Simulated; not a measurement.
Charge is removed step by step from the 5s down level of Lu+, starting from [Kr] 4d10 4f14 5s(up 1, down 1) 5p6 6s2. All-electron calculation, scalar-relativistic Kohn-Sham, PBE, spin-polarised, spherical densities, point nucleus. Program: a radial shooting solver on a logarithmic mesh with Libxc functionals. At the starting occupation the eigenvalue is -69.971 eV. Estimate the energy to remove one whole electron from this level, the eigenvalue at the end, and how far E(n) bends from a straight line.

Answer. Delta-SCF 77.024 eV; final eigenvalue -84.375 eV; the deviation from the straight line is -1.801 eV at 0.5 electron removed, the largest on the grid computed. Slater's transition state (half an electron removed) gives 77.034 eV. Integrating minus the eigenvalue over the occupation (Janak's theorem) gives 77.080 eV. In this scalar-relativistic scheme the density is built from large components alone, so the theorem holds only approximately. The mean slope of the eigenvalue, de/dn, is 14.4 eV per electron.

Time and hardware: 9 timed runs behind this needed 0.34 to 0.36 s of wall time each (median 0.35 s), on one thread (processor not recorded).
